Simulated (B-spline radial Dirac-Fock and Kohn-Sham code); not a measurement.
Scattering functions of Ag¹⁴⁺

System: the Ag¹⁴⁺ ion, [Ar] 3d10 4s2 4p3.

The computed values come from a radial finite-basis atomic code: configuration-average Dirac-Fock orbitals. f₀ is the Fourier transform of the spherical electron density, S the Waller-Hartree incoherent function, and s = sin θ/λ.

```tsv
s (Å⁻¹)	f₀	S
0	33.000	0.000
0.04	32.921	0.086
0.05	32.876	0.134
0.06	32.822	0.193
0.08	32.685	0.339
0.1	32.510	0.524
0.13	32.182	0.868
0.17	31.629	1.432
0.21	30.959	2.091
0.28	29.565	3.390
0.36	27.745	4.952
0.46	25.352	6.835
0.59	22.370	9.036
0.77	18.821	11.671
0.99	15.329	14.436
1.28	11.681	17.508
1.65	8.416	20.664
2.13	6.207	23.686
2.75	4.951	26.285
3.55	3.804	28.420
4.58	2.572	30.035
5.92	1.667	31.101
7.64	1.217	31.794
```

f₀ starts at the number of electrons, 33, and has fallen to half at s ≈ 0.92 Å⁻¹. The sum of ⟨r²⟩ over the electrons is 6.759 bohr².
